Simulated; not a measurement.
Tb I, 65 electrons, occupied as [Xe] 4f9 6s1 6p1 (not the ground configuration).

Method: scalar-relativistic Kohn-Sham, PBE, spin-polarised, spherical densities, finite nucleus; open shells are filled with parallel spins first (spin-orbit coupling, left out, can overturn this in heavy ions); Fermi nuclear charge, rms radius 5.06 fm; computed with a radial shooting solver on a logarithmic mesh with Libxc functionals.

Energy parts (Ry):
total: -23416.2174
kinetic: 25198.7242
electron-nucleus: -57218.5422
Hartree: 9115.6855
exchange-correlation: -512.0850

Orbitals (lengths in bohr, moments of r in powers of bohr; <r^-3> diverges for s and p1/2; r(max) is where P^2 peaks; r(90%) holds 90 % of the orbital's charge):
\begin{tabular}{lrrrrr}
orbital & occ. & eigenvalue (Ry) & <r^-3> & r(max) & r(90%) \\ \hline
1s up & 1 & -3811.090 & - & 0.01364 & 0.0389 \\
1s down & 1 & -3811.089 & - & 0.01364 & 0.0389 \\
2s up & 1 & -631.8192 & - & 0.07750 & 0.142 \\
2s down & 1 & -631.8160 & - & 0.07750 & 0.142 \\
2p up & 3 & -561.4814 & 12100 & 0.06280 & 0.132 \\
2p down & 3 & -561.4790 & 12100 & 0.06280 & 0.132 \\
3s up & 1 & -140.2331 & - & 0.2198 & 0.351 \\
3s down & 1 & -140.0971 & - & 0.2197 & 0.351 \\
3p up & 3 & -118.5355 & 2555 & 0.2158 & 0.356 \\
3p down & 3 & -118.4000 & 2559 & 0.2157 & 0.356 \\
3d up & 5 & -90.23908 & 343.3 & 0.1765 & 0.337 \\
3d down & 5 & -90.13537 & 343.9 & 0.1764 & 0.337 \\
4s up & 1 & -27.95031 & - & 0.5048 & 0.778 \\
4s down & 1 & -27.63958 & - & 0.5047 & 0.778 \\
4p up & 3 & -20.80661 & 570.5 & 0.5271 & 0.834 \\
4p down & 3 & -20.49830 & 569.8 & 0.5269 & 0.835 \\
4d up & 5 & -10.99895 & 64.05 & 0.5469 & 0.938 \\
4d down & 5 & -10.69339 & 63.88 & 0.5467 & 0.939 \\
5s up & 1 & -3.64642 & - & 1.179 & 1.91 \\
5s down & 1 & -3.47945 & - & 1.188 & 1.93 \\
5p up & 3 & -1.96516 & 73.67 & 1.343 & 2.30 \\
5p down & 3 & -1.83842 & 70.14 & 1.360 & 2.34 \\
4f up & 7 & -0.41285 & 8.348 & 0.5549 & 1.55 \\
6s up & 1 & -0.35621 & - & 3.478 & 5.90 \\
6s down & 0 & -0.26716 & - & 3.421 & 5.74 \\
5d up & 0 & -0.19126 & 2.299 & 2.059 & 5.24 \\
6p up & 1 & -0.15116 & 4.304 & 4.568 & 8.10 \\
4f down & 2 & -0.14618 & 7.945 & 0.5572 & 1.69 \\
5d down & 0 & -0.11029 & 2.285 & 2.087 & 5.00 \\
\end{tabular}

The highest occupied level is 4f down at -1.989 eV. The configuration is held as typed, so some empty levels lie below it. Spin moment in Bohr magnetons: 7. The spin density at the nucleus is 28.14 e/bohr^3 (1s 0.08, 2s -0.69, 3s -12.28, 4s 2.00, 5s 11.73, 6s 27.30). The electron density at the nucleus is 7.203e+05 e/bohr^3 (large components only). The density falls to 0.001 e/bohr^3 at r = 5.34 bohr. Summed over all electrons, <r^2> = 91.63 bohr^2, which gives a Langevin (diamagnetic) susceptibility term of -72.6 x 10^-6 cm^3/mol.

The calculation behind this took 0.32 s on one thread (processor not recorded).
